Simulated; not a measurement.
Compare A (`BB(CF)[SiH2]O`) with its isomer B (`BOC(F)B[SiH3]`).

Calculated with an electronic-structure code (gas phase, PBE0-D4/def2-TZVP geometries, no zero-point term in ΔE). CCSD(T)/CBS adds triple-zeta CCSD(T) − MP2 to the extrapolated MP2 energy (def2 sets, frozen cores). Functionals use def2-TZVPP. B3LYP here is the variant with VWN-RPA as its local correlation; programs differ in this. Each species was taken in one conformer, which may not be the lowest.

(1) Which is lower in electronic energy at CCSD(T)/CBS, and by how much? (Best estimate.)

(2) Give E(B) − E(A) in kcal/mol with r2SCAN-D4, B2PLYP, CCSD(T)/def2-TZVPP, CCSD/def2-TZVPP, MP2/def2-TZVPP, PBE-D4, B3LYP. (An estimate is asked.)

Largest T1 diagnostic: 0.014.

Results:

(1) Computed: A, by 5.6 kcal/mol.

(2) Computed: r2SCAN-D4 7.4, B2PLYP 4.9, CCSD(T)/def2-TZVPP 3.7, CCSD/def2-TZVPP 4.2, MP2/def2-TZVPP 5.1, PBE-D4 6.7, B3LYP 5.4. None reverses the order clearly.

In def2-TZVPP, CCSD(T) changes the Hartree–Fock value by +0.7 kcal/mol (the triples alone add −0.5 kcal/mol) and MP2 changes it by +2.1 kcal/mol.

Wall times of runs on species here (13 atoms): PBE-D4/def2-TZVPP single point (2 runs), 3.3 to 3.5 s each; CCSD(T)/def2-TZVPP single point (2 runs), 17 to 19 min each. They ran on 4 threads of Arm Neoverse V1. The hosts were shared, so the times are rough. The program was a development build.
